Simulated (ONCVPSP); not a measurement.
# Building the ONCV potential for At (Z = 85) (BLYP, fully relativistic).

Input for ONCVPSP 4.0.1:

```
# ATOM AND REFERENCE CONFIGURATION
# atsym  z   nc   nv     iexc    psfile
  At 85.00   12    3  -106131      upf
#
#   n    l    f
    1    0    2.00
    2    0    2.00
    2    1    6.00
    3    0    2.00
    3    1    6.00
    3    2   10.00
    4    0    2.00
    4    1    6.00
    4    2   10.00
    4    3   14.00
    5    0    2.00
    5    1    6.00
    5    2   10.00
    6    0    2.00
    6    1    3.00
#
# PSEUDOPOTENTIAL AND OPTIMIZATION
# lmax
    2
#
#   l,   rc,      ep,       ncon, nbas, qcut
    0    1.80    0.00    4    6    3.50
    1    1.80    0.00    5    9    3.70
    2    1.85    0.00    4    9    8.10
#
# LOCAL POTENTIAL
# lloc, lpopt,  rc(5),   dvloc0
    4    1    1.75    1.00
#
# VANDERBILT-KLEINMAN-BYLANDER PROJECTORs
# l, nproj, debl
    0    3    2.10
    1    2    2.90
    2    3    2.50
#
# MODEL CORE CHARGE
# icmod, fcfact, rcfact
    1    0.55    0.00
#
# LOG DERIVATIVE ANALYSIS
# epsh1, epsh2, depsh
   -4.00    5.00    0.02
#
# OUTPUT GRID
# rlmax, drl
    6.00    0.01
#
# TEST CONFIGURATIONS
# ncnf
    4
# nvcnf
#   n    l    f
    3
    5    2   10.00
    6    0    2.00
    6    1    5.00
#
    3
    5    2   10.00
    6    0    2.00
    6    1    4.00
#
    3
    5    2   10.00
    6    0    2.00
    6    1    2.00
#
    3
    5    2    9.00
    6    0    2.00
    6    1    5.00
#
```

Command:

```bash
oncvpspr.x < At.dat > At.out
```

The program printed (shortened: citation, most of the input echo, consistency checks and plot data are left out):

```
[... start of the log left out ...]
    Energy error per electron        Cutoff
         Ha          eV             Ha
         0.01000     0.27211        6.61
         0.00100     0.02721       20.31
         0.00010     0.00272       35.12
         0.00001     0.00027       41.22

Calculating optimized projector #   3

 for l=   0

    Fraction of norm inside rc  0.047598
    Optimizing pswf for qcut=   3.50 a_B^-1,  ecut=   6.14 Ha
    Residual kinetic energy error=  1.03D-01 Ha

    Energy error per electron        Cutoff
         Ha          eV             Ha
         0.01000     0.27211       12.98
         0.00100     0.02721       20.48
         0.00010     0.00272       36.91
         0.00001     0.00027       42.76

   Wellstate for l =  1  n =  8 kap= -2
     eigenvalue =   2.0936
     asymptotic potential =   2.5936
     half-point radius =  3.3799

Calculating optimized projector #   1

 for l=   1

    Fraction of norm inside rc  0.203313
    Optimizing pswf for qcut=   3.69 a_B^-1,  ecut=   6.81 Ha
    Residual kinetic energy error=  1.90D-02 Ha
 ERROR pspot:  first pseudo wave function has node,          program will stop
 ERROR pspot: try changing psp parameters for this l
```

The run stopped because the optimised pseudo-wave of the first projector has a node, so the radial equation cannot be inverted for a potential.

The run took about 0.72 s on one core of a shared server CPU.
